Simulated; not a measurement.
Species: Md. Configuration: [Rn] 5f13 7s2.

Calculated with a radial shooting solver on a logarithmic mesh with Libxc functionals: Dirac Kohn-Sham, PBE, spin-unpolarised, spherical densities, point nucleus; open shells fill j = l - 1/2 first.

Energy parts (hartree):
part                       energy
total                 -35858.0702
kinetic                46886.4899
electron-nucleus      -95361.0813
Hartree                13189.3480
exchange-correlation    -572.8269

Orbitals (lengths in bohr, moments of r in powers of bohr):
orbital  occ.  eigenvalue (hartree)      <r>
1s1/2       2             -5374.289  0.01177
2s1/2       2             -1041.078  0.04853
2p1/2       2             -1006.032  0.03875
2p3/2       4             -779.2815  0.05031
3s1/2       2             -270.2118   0.1271
3p1/2       2             -254.4319   0.1188
3p3/2       4             -200.9059   0.1395
3d3/2       4             -177.1778   0.1196
3d5/2       6             -167.0004   0.1255
4s1/2       2             -72.34022   0.2741
4p1/2       2             -65.06946   0.2712
4p3/2       4             -50.47350   0.3103
4d3/2       4             -39.31683   0.3037
4d5/2       6             -36.74735   0.3148
4f5/2       6             -22.04531   0.2971
4f7/2       8             -21.32732   0.3024
5s1/2       2             -16.63182   0.5560
5p1/2       2             -13.62859   0.5725
5p3/2       4              -9.81870   0.6547
5d3/2       4              -5.50582   0.7142
5d5/2       6              -4.94615   0.7423
5f5/2       6              -0.23431    1.071
5f7/2       7              -0.15587    1.121
6s1/2       2              -2.26320    1.230
6p1/2       2              -1.37513    1.375
6p3/2       4              -0.80447    1.676
7s1/2       2              -0.15088    3.803

The highest occupied level is 7s1/2 at -4.106 eV. The density falls to 0.001 e/bohr^3 at r = 4.98 bohr. For comparison, the ionisation energy in NIST's Atomic Spectra Database is 6.6 eV (semi-empirical). In exact Kohn-Sham theory the highest level is minus the ionisation energy, but local and semilocal functionals leave it too shallow, through self-interaction and a potential that decays too fast; potentials with the right tail come closer.

Beside tabulated values, note that spin-unpolarised runs miss the spin-polarisation part of the exchange energy of open shells.

Time and hardware: the run behind this took 0.24 s (wall time) on one thread (processor not recorded).
